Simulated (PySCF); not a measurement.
Al2(mu-OH)2(OH)4 (Al₂H₆O₆), SMILES [OH][Al]([OH])[OH].[OH][Al]([OH])[OH] (of the two monomers; the molecule is their bridged dimer), neutral, multiplicity 1.

Geometry optimised at B3LYP-D3(BJ)/def2-SVP. A frequency run showed that this geometry is not a minimum. The isomer is the one that the SMILES or the coordinates give; other isomers of the formula were not compared. The values are those of a single conformer.

All values below come from HF/def2-TZVP in PySCF.

Computed frontier levels, gap, dipole moment:
The highest occupied level is -12.76 eV, the lowest empty level comes out as 2.36 eV and the orbital gap is 15.12 eV. The dipole moment is 2.77 D and the quadrupole, principal values (traceless, Buckingham form, about the centre of nuclear charge) is -26.99, 8.40, 18.59 D·Å.
